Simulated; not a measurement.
CH6BClSi can be A, `CB([SiH3])Cl`, or B, `C[SiH2]BCl`.

Isolated molecules relaxed with PBE0-D4/def2-TZVP; ΔE leaves out vibrations. CBS: MP2 limit from def2 TZ/QZ plus the TZ coupled-cluster correction, frozen cores. DFT in def2-TZVPP. B3LYP here is the variant with VWN-RPA as its local correlation; programs differ in this. Each species was taken in one conformer, which may not be the lowest.

**Question.** Which is lower in electronic energy at CCSD(T)/CBS, and by how much? (Estimate.)

**Answer.** The calculation gave: A, by 3.2 kcal/mol.

**Question.** Give E(B) − E(A) in kcal/mol with r2SCAN-D4, ωB97M-V, B3LYP-D4, PBE-D4, MP2/def2-TZVPP, CCSD(T)/def2-SVP, LDA (SPW92). (Best estimate.)

**Answer.** Computed: r2SCAN-D4 4.0, ωB97M-V 3.5, B3LYP-D4 3.8, PBE-D4 4.3, MP2/def2-TZVPP 3.3, CCSD(T)/def2-SVP 5.3, LDA (SPW92) 5.4. None reverses the order clearly.

**Question.** Does the order hold for the free energy at 298.15 K (harmonic terms from PBE0-D4)? (Best estimate.)

**Answer.** Computed: Yes: G(B) − G(A) = +4.8 kcal/mol, for one conformer each. Modes under 60 cm⁻¹, often nearly free rotors, make the harmonic entropy too high.

Largest T1 diagnostic: 0.012.

Leaving LDA and LC-ωPBE aside and taking each functional with its dispersion term where it has one, the values, not all of them listed here, spread over 1.3 kcal/mol, from B2PLYP to B97M-V. LDA lies +1.3 kcal/mol from PBE without D4. At CCSD(T), def2-SVP lies +2.1 kcal/mol from the extrapolated value and def2-TZVPP +0.1 kcal/mol.

Wall times of runs on species here (10 atoms): LC-wPBE/def2-TZVPP single point, 2.2 s; PBE0-D4/def2-TZVPP single point (2 runs), 2.4 to 6.5 s each; wB97M-V/def2-TZVPP single point (2 runs), 8 to 20 s each; PBE0-D4/def2-TZVP vibrational analysis (2 runs), 98 s to 7.9 min each. They ran on 2 threads of Intel Xeon Platinum 8581C (where recorded). Some hosts were shared, and the program was a development build.
